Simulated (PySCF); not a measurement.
# Telling isomers of C8H11N apart by NMR

Computed data (PySCF 2.14): geometry: PBE0-D3(BJ)/def2-SVP, GIAO PBE0/pcSseg-1 shieldings. Rapidly exchanging positions averaged, non-relativistic, one computed conformer, no solvent model.

References, each an isolated molecule treated in the same way: $^{1}$H, $^{13}$C against TMS. Where no couplings were computed, multiplicities follow the n + 1 count of equivalent neighbours, and m marks all less simple cases (inequivalent or close neighbours, rings, F or P nearby). Shifts are as computed. Against solution values, carbons near 30 ppm lie about +2 ppm off and those near 130 ppm about +5 ppm. Of 1211 compounds with measured shifts, 218 miss one by over three times the rms of a fit or turn the order of signals round; such compounds aren't used in these exercises. OH and NH positions are gas-phase values without hydrogen bonding to other molecules.

(1) Tabulate the signals of `CNc1ccccc1C`, `CNCc1ccccc1` and their relative energies.

(2) What is the quickest way to tell CNc1ccccc1C from CNCc1ccccc1?

Answers

(1) 
```json
{"SMILES": "CNc1ccccc1C", "carbon types": "2×C 4×CH 2×CH3", "δC": "150.3, 135.2, 133.3, 122.9, 120.9, 110.9, 30.4, 19.1", "δH": "7.25 (m, 1H), 7.14 (d, 1H), 6.74 (m, 1H), 6.40 (d, 1H), 2.82 (s, 3H), 2.80 (br s, 1H), 2.04 (s, 3H)", "E rel. (kcal/mol)": "0.0"}
{"SMILES": "CNCc1ccccc1", "carbon types": "1×C 5×CH 1×CH2 1×CH3", "δC": "146.8, 133.7, 132.9, 132.5, 58.9, 38.2", "δH": "7.70 (d, 2H), 7.41 (m, 2H), 7.33 (m, 1H), 3.65 (s, 2H), 2.63 (s, 3H), -0.27 (br s, 1H)", "E rel. (kcal/mol)": "7.9"}
```

Energies are electronic energies at PBE0/pcSseg-1 on these geometries, without zero-point or thermal terms, each for the one conformer computed, which needn't be the lowest.

(2) Count the carbon signals: 8 against 6. The first has a substituted aromatic carbon (C) at 122.9 ppm, the second an sp3 CH2 bonded to N, on an aromatic ring at 58.9 ppm. Their most deshielded carbons lie at 150.3 and 146.8 ppm. In the proton spectra the most deshielded non-exchanging signals are 7.25 (m, 1H) and 7.70 (d, 2H).

Cost: of two timed runs behind this (PBE0/pcSseg-1 NMR shielding; inputs of 20 atoms), the shorter needed 31 s of wall time and the longer 36 s, on one thread (processor not recorded).
